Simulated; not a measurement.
The numbers below are computed, except where a source is named.
Md, 101 electrons, occupied as [Rn] 5f13 7s2.

Level of theory: scalar-relativistic Kohn-Sham, BLYP, spin-polarised, spherical densities, finite nucleus; open shells are filled with parallel spins first (spin-orbit coupling, left out, can overturn this in heavy ions); Fermi nuclear charge, rms radius 5.89 fm (estimated from 0.836 A^(1/3) + 0.57 fm) (a radial shooting solver on a logarithmic mesh with Libxc functionals).

Energy parts (eV):
part                       energy
total                  -968992.39
kinetic                1190581.34
electron-nucleus      -2500303.93
Hartree                 356029.78
exchange-correlation    -15299.57

Orbitals (lengths in bohr, moments of r in powers of bohr):
orbital  occ.  eigenvalue (eV)   <1/r>      <r>
1s down     1        -146220.6   146.7  0.01181
1s up       1        -146220.6   146.7  0.01181
2s up       1        -28371.76   34.66  0.04950
2s down     1        -28371.76   34.66  0.04950
2p up       3        -22699.47   27.27  0.04750
2p down     3        -22699.46   27.27  0.04750
3s up       1        -7368.390   12.64   0.1281
3s down     1        -7368.242   12.64   0.1281
3p up       3        -5826.509   10.60   0.1346
3p down     3        -5826.351   10.60   0.1346
3d up       5        -4676.550   9.713   0.1231
3d down     5        -4676.424   9.713   0.1231
4s up       1        -1972.605   5.543   0.2748
4s down     1        -1972.510   5.542   0.2748
4p up       3        -1470.957   4.740   0.3003
4p down     3        -1470.879   4.740   0.3003
4d up       5        -1032.802   4.273   0.3102
4d down     5        -1032.714   4.273   0.3102
4f up       7        -592.5069   3.933   0.2995
4f down     7        -592.3662   3.933   0.2995
5s up       1        -453.7410   2.572   0.5560
5s down     1        -453.3072   2.574   0.5558
5p up       3        -292.2994   2.177   0.6320
5p down     3        -291.7518   2.178   0.6318
5d up       5        -141.6014   1.829   0.7293
5d down     5        -140.9812   1.830   0.7291
6s up       1         -61.7400   1.083    1.228
6s down     1         -61.2360   1.081    1.230
6p up       3         -25.2525  0.8149    1.587
6p down     3         -24.9181  0.8120    1.593
5f up       7          -5.4539   1.245    1.089
5f down     6          -4.8868   1.240    1.096
7s up       1          -4.0238  0.3292    3.794
7s down     1          -3.9892  0.3278    3.810

The highest occupied level is 7s down at -3.989 eV. The spin density at the nucleus is -0.44 e/bohr^3 (1s 0.01, 2s -0.82, 3s -5.72, 4s 5.38, 5s -18.10, 6s 15.70, 7s 3.12). For comparison, the ionisation energy in NIST's Atomic Spectra Database is 6.6 eV (semi-empirical). In exact Kohn-Sham theory the highest level is minus the ionisation energy, but local and semilocal functionals leave it too shallow, through self-interaction and a potential that decays too fast; potentials with the right tail come closer.

The run behind this took 0.52 s on one thread (processor not recorded).
